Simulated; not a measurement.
A nudged elastic band was laid between two geometries of C$_{2}$H$_{5}$BOSi (10 atoms, charge 0, multiplicity 1).

These are results of RKS B3LYP-D4/def2-SVP, not measurements.

```
movable images  : 7
climbing image  : yes
spring          : 5.0 eV/Å²
optimiser       : quadratic models (default)
start path      : through a guess of the saddle point
force threshold : 0.05 eV/Å
iteration limit : 60
end points      : relaxed
```

Initial state:

```xyz
10
Properties=species:S:1:pos:R:3
B -1.069 -0.363 -1.669
C -0.217 -0.036 -0.418
C -0.147 -0.682 0.786
Si 1.095 0.628 1.239
O 0.662 1.063 -0.377
H -1.007 0.315 -2.661
H -1.798 -1.321 -1.618
H -0.694 -1.570 1.094
H 2.527 0.254 1.384
H 0.730 1.660 2.244
```

Final state:

```xyz
10
Properties=species:S:1:pos:R:3
B -0.750 -0.368 -1.554
C -0.126 -0.094 -0.202
C -0.293 -0.596 1.052
Si 1.240 0.176 1.867
O 0.927 0.905 -0.043
H -0.323 0.165 -2.551
H -1.667 -1.145 -1.621
H -1.059 -1.337 1.286
H 1.586 0.874 -0.755
H 0.550 1.368 2.522
```

Task: What changes between the two ends?

Result: Bonds broken: Si4–H9. Bonds formed: O5–H9.

Task: Give the energies along the band, and the barrier.

Result: The forces met the threshold. The highest image is number 5 of 0 to 8, 58.2 kcal/mol above the first end and 28.2 kcal/mol above the last; the last end lies 30.0 kcal/mol above the first. A vibrational analysis at the climbing image gives one clearly imaginary mode, 1468i cm⁻¹: a first-order saddle point. The orbitals stay closed-shell, which can raise the energy where a bond breaks towards radicals; this wasn't checked here.

```json
{"image": "0", "path coordinate (Å)": "0.00", "energy (kcal/mol)": "0.0", "Si4–H9 (Å)": "1.49", "O5–H9 (Å)": "2.69"}
{"image": "1", "path coordinate (Å)": "0.48", "energy (kcal/mol)": "0.3", "Si4–H9 (Å)": "1.49", "O5–H9 (Å)": "2.67"}
{"image": "2", "path coordinate (Å)": "0.96", "energy (kcal/mol)": "1.4", "Si4–H9 (Å)": "1.48", "O5–H9 (Å)": "2.60"}
{"image": "3", "path coordinate (Å)": "1.44", "energy (kcal/mol)": "8.7", "Si4–H9 (Å)": "1.48", "O5–H9 (Å)": "2.30"}
{"image": "4", "path coordinate (Å)": "1.93", "energy (kcal/mol)": "33.7", "Si4–H9 (Å)": "1.50", "O5–H9 (Å)": "1.82"}
{"image": "5", "path coordinate (Å)": "2.41", "energy (kcal/mol)": "58.2", "Si4–H9 (Å)": "1.65", "O5–H9 (Å)": "1.30"}
{"image": "6", "path coordinate (Å)": "2.81", "energy (kcal/mol)": "42.5", "Si4–H9 (Å)": "2.01", "O5–H9 (Å)": "1.01"}
{"image": "7", "path coordinate (Å)": "3.21", "energy (kcal/mol)": "32.9", "Si4–H9 (Å)": "2.41", "O5–H9 (Å)": "0.97"}
{"image": "8", "path coordinate (Å)": "3.62", "energy (kcal/mol)": "30.0", "Si4–H9 (Å)": "2.74", "O5–H9 (Å)": "0.97"}
```

Task: What is the geometry of the highest image?

Result: 
```xyz
10
Properties=species:S:1:pos:R:3:forces:R:3
B -0.860 -0.395 -1.627 0.02 0.02 -0.01
C -0.231 -0.002 -0.286 -0.03 0.02 0.00
C -0.270 -0.592 0.957 0.02 0.00 -0.01
Si 1.173 0.392 1.552 -0.01 -0.02 0.05
O 0.652 1.093 -0.205 0.03 0.00 -0.03
H -0.439 0.068 -2.656 -0.01 -0.01 0.00
H -1.783 -1.170 -1.631 -0.01 -0.01 0.01
H -0.848 -1.482 1.207 0.00 -0.01 0.00
H 1.848 0.651 0.069 -0.02 0.01 -0.02
H 0.841 1.385 2.621 0.00 0.00 0.00
```

Task: What are the harmonic wavenumbers there?

Result: 1468i, 151, 266, 322, 420, 542, 560, 619, 667, 760, 828, 837, 917, 990, 1078, 1104, 1178, 1256, 1523, 1744, 2186, 2580, 2675, 3238 cm⁻¹.

Run time: 4 min on 2 threads of Arm Neoverse V2, on a shared host, peak memory 0.22 GiB.
